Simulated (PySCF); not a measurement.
C2H7Cl3Si2, SMILES C[SiH]([Si](Cl)(Cl)Cl)C (PBE0/def2-SVP optimised geometry):

```
14

Si     0.518     0.734     0.000
Cl    -0.106    -0.125    -1.778
Cl     2.584     0.734     0.000
Cl    -0.120     2.699     0.000
Si    -0.361    -0.476     1.797
C      0.305    -2.230     1.686
C     -2.234    -0.390     1.683
H      0.129     0.203     3.038
H      0.002    -2.699     0.737
H     -0.081    -2.844     2.515
H      1.404    -2.235     1.737
H     -2.584    -0.826     0.734
H     -2.583     0.652     1.731
H     -2.699    -0.947     2.511
```

Computed with PySCF with PBE0/def2-TZVP.

Q: What are the frontier orbital energies and the dipole moment?

A: HOMO-2 -9.26 eV, HOMO-1 -9.05 eV, HOMO -8.10 eV, LUMO -0.34 eV, LUMO+1 -0.32 eV; dipole moment 2.83 D.

On the same geometry PBE/def2-TZVP in PySCF gives HOMO-2 -7.89 eV, HOMO-1 -7.63 eV, HOMO -6.92 eV, LUMO -1.18 eV, LUMO+1 -1.16 eV; dipole moment 2.75 D.

Meta-Löwdin charges at PBE0/def2-TZVP: Si1 0.74, Cl2 -0.29, Cl3 -0.28, Cl4 -0.28, Si5 0.56, C6 -0.59, C7 -0.59, H8 -0.09, H9 0.14, H10 0.13, H11 0.14, H12 0.14, H13 0.14, H14 0.13.
